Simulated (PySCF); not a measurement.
Cl4Si, charge +1, doublet, geometry from GFN2-xTB (a state made from the parent by changing its charge; the spin is typed, not shown lowest); DF-MP2/def2-SVP in PySCF.

This input is right and runs as meant.

Here is a job for PySCF.
```python
from pyscf import gto, scf, mp

mol = gto.M(
    atom='''
Cl   -1.17675944   -1.25914369   -1.06870932
Si    0.00000000   -0.00000000    0.00000000
Cl   -0.84168720    1.84461449    0.03612806
Cl    0.18676864   -0.69503719    1.89588660
Cl    1.83167800    0.10956639   -0.86330534
''',
    basis='def2-svp',
    charge=1,
    spin=1,
    verbose=4,
)

mf = scf.UHF(mol)
mf = mf.density_fit(auxbasis='def2-universal-jkfit')
mf.kernel()

pt = mp.MP2(mf, frozen=25)
pt.kernel()
print('E(MP2) = %.10f' % pt.e_tot)
```

It converges to -2126.64136 Eh.

Edit:
```diff
-pt = mp.MP2(mf, frozen=25)
+pt = mf.MP2(frozen=25)
 pt.kernel()
```

**Question.** What happens when this is run?

**Answer.** frozen was passed through mf.MP2(...) on a density-fitted mean field. The run ends without an error, but with the wrong result: -2126.68653 Eh against -2126.64136 Eh for the correct input (-28.34 kcal/mol). Signs: MP2 correlation energy -0.6603 Eh in place of -0.6152 Eh.

Edit:
```diff
-pt = mp.MP2(mf, frozen=25)
+pt = mp.MP2(mf)
 pt.kernel()
+pt.frozen = 25
 print('E(MP2) = %.10f' % pt.e_tot)
```

**Question.** What happens when this is run?

**Answer.** frozen was set behind kernel(). The run ends without an error, but with the wrong result: -2126.68653 Eh against -2126.64136 Eh for the correct input (-28.34 kcal/mol). Signs: MP2 correlation energy -0.6603 Eh in place of -0.6152 Eh.

Edit:
```diff
-pt = mp.MP2(mf, frozen=25)
-pt.kernel()
+pt = mp.MP2(mf)
+pt.kernel(25)
 print('E(MP2) = %.10f' % pt.e_tot)
```

**Question.** Predict the outcome of the edited job.

**Answer.** The core count was passed to kernel() in place of the constructor. The run ends without an error, but with the wrong result: -2126.68653 Eh against -2126.64136 Eh for the correct input (-28.34 kcal/mol). Signs: MP2 correlation energy -0.6603 Eh in place of -0.6152 Eh.

Edit:
```diff
-pt = mp.MP2(mf, frozen=25)
+pt = mp.MP2(mf, frozen=[1, 2, 3, 4, 5, 6, 7, 8, 9, 10, 11, 12, 13, 14, 15, 16, 17, 18, 19, 20, 21, 22, 23, 24, 25])
 pt.kernel()
```

**Question.** What happens when this is run?

**Answer.** The frozen orbitals were listed from 1, but PySCF counts from 0. The run ends without an error, but with the wrong result: -2126.60339 Eh against -2126.64136 Eh for the correct input (23.83 kcal/mol). Signs: MP2 correlation energy -0.5772 Eh in place of -0.6152 Eh.
